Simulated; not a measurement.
Species: Ce4+. Configuration: [Kr] 4d10 5s1.75 5p6 4f0.25 (fractional occupations, a model configuration).

Method: scalar-relativistic Kohn-Sham, r2SCAN, spin-polarised, spherical densities, finite nucleus; open shells are filled with parallel spins first (spin-orbit coupling, left out, can overturn this in heavy ions); meta-GGA in the generalised Kohn-Sham scheme; Fermi nuclear charge, rms radius 4.8771 fm; computed with a radial shooting solver on a logarithmic mesh with Libxc functionals.

Energy parts (Ry):
part                       energy
total                 -17716.2302
kinetic                18777.6029
electron-nucleus      -42742.2875
Hartree                 6665.2745
exchange-correlation    -416.8201

Orbitals (lengths in bohr, moments of r in powers of bohr; <r^-3> diverges for s and p1/2; r(90%) holds 90 % of the orbital's charge):
| orbital | occ. | eigenvalue (Ry) | r(90%) | <r^-3> | <r^4> | <r> |
|---|---|---|---|---|---|---|
| 1s up | 1 | -2967.595 | 0.0443 | - | 1.778e-06 | 0.02458 |
| 1s down | 1 | -2967.594 | 0.0443 | - | 1.778e-06 | 0.02458 |
| 2s up | 1 | -479.2682 | 0.163 | - | 0.0002933 | 0.1052 |
| 2s down | 1 | -479.2674 | 0.163 | - | 0.0002933 | 0.1052 |
| 2p up | 3 | -429.3250 | 0.150 | 7973 | 0.0002150 | 0.09238 |
| 2p down | 3 | -429.3239 | 0.150 | 7973 | 0.0002150 | 0.09238 |
| 3s up | 1 | -106.3087 | 0.408 | - | 0.01184 | 0.2781 |
| 3s down | 1 | -106.3004 | 0.408 | - | 0.01184 | 0.2781 |
| 3p up | 3 | -90.33442 | 0.414 | 1602 | 0.01241 | 0.2763 |
| 3p down | 3 | -90.32588 | 0.414 | 1603 | 0.01240 | 0.2763 |
| 3d up | 5 | -67.65955 | 0.396 | 218.5 | 0.01035 | 0.2536 |
| 3d down | 5 | -67.65233 | 0.396 | 218.5 | 0.01035 | 0.2536 |
| 4s up | 1 | -24.26334 | 0.912 | - | 0.3014 | 0.6361 |
| 4s down | 1 | -24.23897 | 0.912 | - | 0.3011 | 0.6360 |
| 4p up | 3 | -19.00128 | 0.976 | 344.4 | 0.3930 | 0.6724 |
| 4p down | 3 | -18.97645 | 0.976 | 344.4 | 0.3924 | 0.6723 |
| 4d up | 5 | -11.39606 | 1.11 | 39.15 | 0.6458 | 0.7388 |
| 4d down | 5 | -11.36901 | 1.11 | 39.17 | 0.6442 | 0.7384 |
| 5s up | 1 | -5.86089 | 2.09 | - | 8.324 | 1.470 |
| 5s down | 0.75 | -5.82285 | 2.10 | - | 8.423 | 1.474 |
| 5p up | 3 | -4.44882 | 2.36 | 57.86 | 13.30 | 1.645 |
| 5p down | 3 | -4.41888 | 2.36 | 57.19 | 13.49 | 1.651 |
| 4f up | 0.25 | -3.36298 | 1.63 | 4.859 | 3.114 | 0.9772 |
| 4f down | 0 | -3.33208 | 1.63 | 4.865 | 3.138 | 0.9775 |

The highest occupied level is 4f up at -45.756 eV. Summed over all electrons, <r^2> = 34.65 bohr^2, which gives a Langevin (diamagnetic) susceptibility term of -27.4 x 10^-6 cm^3/mol. The density falls to 0.001 e/bohr^3 at r = 3.30 bohr. The electron density at the nucleus is 3.975e+05 e/bohr^3 (large components only). Spin moment in Bohr magnetons: 0.5.

Run time: the calculation behind this took 0.25 s of wall time on one thread (processor not recorded).
